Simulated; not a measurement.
Reaction (ligand exchange at a Zn–N bond): `[CH3][Zn][NH][AlH2]` + `CNC` → `[CH3][Zn][N](C)C` + `[NH2][AlH2]`

Calculated with an electronic-structure code (gas phase, PBE0-D4/def2-TZVP geometries, no zero-point term in ΔE). CBS: MP2 limit from def2 TZ/QZ plus the TZ coupled-cluster correction, frozen cores. This one scheme is used for every species. Functionals use def2-TZVPP. Scalar relativity is left out up to krypton. Each species was taken in one conformer, which may not be the lowest.

`[CH3][Zn][NH][AlH2]`:

```xyz
10

C     1.102   -2.169    0.042
Zn    0.572   -0.321    0.158
N     0.031    1.428    0.255
Al   -1.550    2.049   -0.231
H     0.245   -2.796   -0.214
H     1.507   -2.520    0.994
H     1.866   -2.309   -0.726
H     0.716    2.075    0.625
H    -1.916    3.588   -0.100
H    -2.573    0.974   -0.803
```

`CNC`:

```xyz
10

C    -1.190    0.131   -0.167
N     0.170    0.542   -0.427
C     1.133   -0.163    0.389
H    -1.872    0.648   -0.845
H    -1.466    0.410    0.855
H    -1.358   -0.956   -0.268
H     0.388    0.409   -1.405
H     0.981    0.101    1.440
H     2.146    0.140    0.116
H     1.067   -1.262    0.312
```

`[CH3][Zn][N](C)C`:

Cartesian coordinates in Å:
```
C 0.890 -1.626 2.383
Zn 0.323 -0.589 0.861
N -0.215 0.392 -0.573
C -1.529 0.321 -1.147
C 0.630 1.324 -1.266
H 1.428 -1.001 3.099
H 1.548 -2.443 2.079
H 0.027 -2.058 2.895
H -1.504 0.001 -2.202
H -2.163 -0.389 -0.609
H -2.043 1.297 -1.126
H 0.763 1.053 -2.327
H 0.218 2.347 -1.250
H 1.627 1.371 -0.818
```

`[NH2][AlH2]`:

```xyz
6

N     0.893    0.138    0.250
Al   -0.789   -0.122   -0.220
H     1.355    1.033    0.265
H     1.529   -0.587    0.541
H    -1.641    1.141   -0.652
H    -1.347   -1.604   -0.183
```

Question: Is it downhill or uphill in electronic energy at CCSD(T)/CBS, and by how much? (Best estimate.)

Answer: The calculation gave: Uphill: ΔE = +6.2 kcal/mol.

Question: What do these levels give: r2SCANh-D4, CAM-B3LYP-D4, HF/def2-SVP, CCSD(T)/def2-TZVPP, HF/def2-QZVPP, CCSD/CBS(def2)? (Best estimate.)

Answer: The calculation gave: r2SCANh-D4 5.7, CAM-B3LYP-D4 5.3, HF/def2-SVP 7.5, CCSD(T)/def2-TZVPP 6.2, HF/def2-QZVPP 7.8, CCSD/CBS(def2) 6.3 kcal/mol.

Largest T1 diagnostic among the species: 0.014.

At CCSD(T), def2-SVP lies +0.8 kcal/mol from the extrapolated value and def2-TZVPP −0.0 kcal/mol. In def2-TZVPP, CCSD(T) changes the Hartree–Fock value by −1.5 kcal/mol (the triples alone add −0.1 kcal/mol) and MP2 by −1.6 kcal/mol. From BLYP to BHLYP (50 % exact exchange), in def2-TZVPP and without D4, ΔE moves by +1.1 kcal/mol.

Wall times of runs on species here (6 to 14 atoms): CCSD(T)/def2-SVP single point (2 runs), 0.87 to 1.4 s each on 2 threads; CAM-B3LYP-D4/def2-TZVPP single point (4 runs), 1.6 to 13 s each on 2 to 4 threads; r2SCANh-D4/def2-TZVPP single point (4 runs), 2.7 to 14 s each on 2 to 4 threads; MP2/def2-QZVPP single point, 12 s on 2 threads; PBE0-D4/def2-TZVP relaxation (4 runs), 10 to 75 s each on 2 to 4 threads, plus one NVIDIA H100 GPU for one of the runs; PBE0-D4/def2-TZVP vibrational analysis (4 runs), 46 s to 2.3 min each on 2 to 4 threads, plus one NVIDIA H100 GPU for one of the runs. The processor was Arm Neoverse V2 (where recorded). Some hosts and some GPUs were shared, and the program was a development build.
